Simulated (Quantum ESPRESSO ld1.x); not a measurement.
ld1.x (Quantum ESPRESSO 7.5) input

```
 &input
    atom='No',
    iswitch=1,
    rel=1,
    lsd=1,
    dft='SLA-VWN',
    config='[Rn] 5f13 6d1',
    verbosity='high',
    prefix='ld1',
    max_out_wfc=37,
    file_charge='ld1.rho',
 /
```

Output:

```
     Program LD1 v.7.5 starts

     --------------------------- All-electron run ----------------------------

     scalar relativistic calculation

     atomic number is102.00
     dft =SLA-VWN   lsd =1 sic =0 latt =0  beta=0.20 tr2=1.0E-14
     Exchange-correlation= SLA-VWN
                           (   1   2   0   0   0   0   0)
     mesh =2155 r(mesh) = 100.18587 a.u. xmin = -8.00 dx = 0.00800
     1 Ry =  13.60569312 eV, c = 137.03599908

     n l     nl                  e(Ry)          e(Ha)          e(eV)
     1 0     1S 1( 1.00)  -11053.217513844   -5526.608756922-150386.6855151
     2 0     2S 1( 1.00)   -2154.671212488   -1077.335606244 -29315.7952981
     2 1     2P 1( 3.00)   -1710.299847359    -855.149923680 -23269.8148715
     3 0     3S 1( 1.00)    -562.108035819    -281.054017909  -7647.8694373
     3 1     3P 1( 3.00)    -441.781339128    -220.890669564  -6010.7413276
     4 0     4S 1( 1.00)    -152.308406415     -76.154203207  -2072.2614377
     4 1     4P 1( 3.00)    -113.253103201     -56.626551600  -1540.8869674
     3 2     3D 1( 5.00)    -354.896037197    -177.448018599  -4828.6065727
     5 0     5S 1( 1.00)     -36.439563864     -18.219781932   -495.7855235
     5 1     5P 1( 3.00)     -23.805980625     -11.902990313   -323.8968669
     4 2     4D 1( 5.00)     -80.165817751     -40.082908876  -1090.7115153
     6 0     6S 1( 1.00)      -6.195073324      -3.097536662    -84.2882665
     5 2     5D 1( 5.00)     -12.342934855      -6.171467428   -167.9341839
     4 3     4F 1( 7.00)     -47.112606481     -23.556303240   -640.9996660
     6 1     6P 1( 3.00)      -3.285803359      -1.642901679    -44.7056322
     5 3     5F 1( 7.00)      -1.943990156      -0.971995078    -26.4493335
     6 2     6D 1( 1.00)      -1.117181602      -0.558590801    -15.2000300
     1 0     1S 2( 1.00)  -11053.217629503   -5526.608814751-150386.6870887
     2 0     2S 2( 1.00)   -2154.669404327   -1077.334702164 -29315.7706968
     2 1     2P 2( 3.00)   -1710.298139289    -855.149069645 -23269.7916320
     3 0     3S 2( 1.00)    -562.096430056    -281.048215028  -7647.7115329
     3 1     3P 2( 3.00)    -441.769024995    -220.884512497  -6010.5737853
     4 0     4S 2( 1.00)    -152.299252728     -76.149626364  -2072.1368955
     4 1     4P 2( 3.00)    -113.244572117     -56.622286059  -1540.7708961
     3 2     3D 2( 5.00)    -354.885534383    -177.442767191  -4828.4636746
     5 0     5S 2( 1.00)     -36.404480954     -18.202240477   -495.3081962
     5 1     5P 2( 3.00)     -23.763870687     -11.881935343   -323.3239320
     4 2     4D 2( 5.00)     -80.156347951     -40.078173976  -1090.5826721
     6 0     6S 2( 1.00)      -6.145957498      -3.072978749    -83.6200117
     5 2     5D 2( 5.00)     -12.296394106      -6.148197053   -167.3009647
     4 3     4F 2( 7.00)     -47.099972680     -23.549986340   -640.8277744
     6 1     6P 2( 3.00)      -3.234058462      -1.617029231    -44.0016070
     5 3     5F 2( 6.00)      -1.893583084      -0.946791542    -25.7635103
     6 2     6D 2( 0.00)      -1.060224145      -0.530112073    -14.4250844

     final scf error:  7.9E-15 reached in  31 iterations

     Etot =  -73147.646644 Ry,  -36573.823322 Ha, -995224.432911 eV
     Total magnetization:    2.00 Bohr mag.

     Ekin =   91009.432088 Ry,   45504.716044 Ha, 1238246.404294 eV
     Encl = -189717.007540 Ry,  -94858.503770 Ha,-2581231.384797 eV
     Eh   =   26668.340607 Ry,   13334.170303 Ha,  362841.258396 eV
     Exc  =   -1108.411800 Ry,    -554.205900 Ha,  -15080.710804 eV

     normalization and overlap integrals

     s(1S/1S) =  1.000000  <r> =   0.0116  <r2> =    0.0002  r(max) =   0.0066
     s(1S/2S) = -0.070908
     s(1S/3S) = -0.030640
     s(1S/4S) = -0.015782
     s(1S/5S) = -0.008301
     s(1S/6S) = -0.003724
     s(2S/2S) =  1.000000  <r> =   0.0486  <r2> =    0.0028  r(max) =   0.0407
     s(2S/3S) = -0.020677
     s(2S/4S) = -0.010109
     s(2S/5S) = -0.005248
     s(2S/6S) = -0.002347
     s(2P/2P) =  1.000000  <r> =   0.0469  <r2> =    0.0027  r(max) =   0.0361
     s(2P/3P) = -0.014956
     s(2P/4P) = -0.007005
     s(2P/5P) = -0.003496
     s(2P/6P) = -0.001345
     s(3S/3S) =  1.000000  <r> =   0.1259  <r2> =    0.0182  r(max) =   0.1161
     s(3S/4S) = -0.007598
     s(3S/5S) = -0.003775
     s(3S/6S) = -0.001671
     s(3P/3P) =  1.000000  <r> =   0.1329  <r2> =    0.0205  r(max) =   0.1218
     s(3P/4P) = -0.006060
     s(3P/5P) = -0.002894
     s(3P/6P) = -0.001104
     s(4S/4S) =  1.000000  <r> =   0.2699  <r2> =    0.0822  r(max) =   0.2585
     s(4S/5S) = -0.002831
     s(4S/6S) = -0.001216
     s(4P/4P) =  1.000000  <r> =   0.2962  <r2> =    0.0995  r(max) =   0.2822
     s(4P/5P) = -0.002231
     s(4P/6P) = -0.000828
     s(3D/3D) =  1.000000  <r> =   0.1216  <r2> =    0.0173  r(max) =   0.1006
     s(3D/4D) = -0.004445
     s(3D/5D) = -0.001903
     s(3D/6D) = -0.000462
     s(5S/5S) =  1.000000  <r> =   0.5442  <r2> =    0.3311  r(max) =   0.5226
     s(5S/6S) = -0.000852
     s(5P/5P) =  1.000000  <r> =   0.6207  <r2> =    0.4325  r(max) =   0.5892
     s(5P/6P) = -0.000571
     s(4D/4D) =  1.000000  <r> =   0.3058  <r2> =    0.1075  r(max) =   0.2845
     s(4D/5D) = -0.001656
     s(4D/6D) = -0.000393
     s(6S/6S) =  1.000000  <r> =   1.1919  <r2> =    1.5881  r(max) =   1.0909
     s(5D/5D) =  1.000000  <r> =   0.7147  <r2> =    0.5801  r(max) =   0.6538
     s(5D/6D) = -0.000265
     s(4F/4F) =  1.000000  <r> =   0.2946  <r2> =    0.1006  r(max) =   0.2424
     s(4F/5F) = -0.000910
     s(6P/6P) =  1.000000  <r> =   1.5232  <r2> =    2.6149  r(max) =   1.3325
     s(5F/5F) =  1.000000  <r> =   1.0152  <r2> =    1.2558  r(max) =   0.7796
     s(6D/6D) =  1.000000  <r> =   2.4603  <r2> =    6.9945  r(max) =   1.9878
     s(1S/1S) =  1.000000  <r> =   0.0116  <r2> =    0.0002  r(max) =   0.0066
     s(1S/2S) = -0.070908
     s(1S/3S) = -0.030641
     s(1S/4S) = -0.015782
     s(1S/5S) = -0.008304
     s(1S/6S) = -0.003724
     s(2S/2S) =  1.000000  <r> =   0.0486  <r2> =    0.0028  r(max) =   0.0407
     s(2S/3S) = -0.020677
     s(2S/4S) = -0.010109
     s(2S/5S) = -0.005250
     s(2S/6S) = -0.002347
     s(2P/2P) =  1.000000  <r> =   0.0469  <r2> =    0.0027  r(max) =   0.0361
     s(2P/3P) = -0.014956
     s(2P/4P) = -0.007005
     s(2P/5P) = -0.003498
     s(2P/6P) = -0.001347
     s(3S/3S) =  1.000000  <r> =   0.1259  <r2> =    0.0182  r(max) =   0.1161
     s(3S/4S) = -0.007598
     s(3S/5S) = -0.003777
     s(3S/6S) = -0.001671
     s(3P/3P) =  1.000000  <r> =   0.1329  <r2> =    0.0205  r(max) =   0.1218
     s(3P/4P) = -0.006060
     s(3P/5P) = -0.002895
     s(3P/6P) = -0.001105
     s(4S/4S) =  1.000000  <r> =   0.2699  <r2> =    0.0822  r(max) =   0.2585
     s(4S/5S) = -0.002832
     s(4S/6S) = -0.001216
     s(4P/4P) =  1.000000  <r> =   0.2962  <r2> =    0.0995  r(max) =   0.2822
     s(4P/5P) = -0.002232
     s(4P/6P) = -0.000829
     s(3D/3D) =  1.000000  <r> =   0.1216  <r2> =    0.0173  r(max) =   0.1006
     s(3D/4D) = -0.004445
     s(3D/5D) = -0.001904
     s(3D/6D) = -0.000462
     s(5S/5S) =  1.000000  <r> =   0.5440  <r2> =    0.3309  r(max) =   0.5226
     s(5S/6S) = -0.000852
     s(5P/5P) =  1.000000  <r> =   0.6205  <r2> =    0.4323  r(max) =   0.5892
     s(5P/6P) = -0.000572
     s(4D/4D) =  1.000000  <r> =   0.3058  <r2> =    0.1074  r(max) =   0.2845
     s(4D/5D) = -0.001656
     s(4D/6D) = -0.000393
     s(6S/6S) =  1.000000  <r> =   1.1915  <r2> =    1.5869  r(max) =   1.0909
     s(5D/5D) =  1.000000  <r> =   0.7145  <r2> =    0.5798  r(max) =   0.6538
     s(5D/6D) = -0.000265
     s(4F/4F) =  1.000000  <r> =   0.2946  <r2> =    0.1006  r(max) =   0.2424
     s(4F/5F) = -0.000910
     s(6P/6P) =  1.000000  <r> =   1.5213  <r2> =    2.6079  r(max) =   1.3325
     s(5F/5F) =  1.000000  <r> =   1.0142  <r2> =    1.2528  r(max) =   0.7796
     s(6D/6D) =  1.000000  <r> =   2.4761  <r2> =    7.1126  r(max) =   1.9720

     ------------------------ End of All-electron run ------------------------
```

Run on one thread of a shared host, so times are rough (Intel(R) Xeon(R) Processor @ 2.60GHz): 0.95 s of CPU time, 0.99 s wall, 31 iterations on 2155 mesh points.
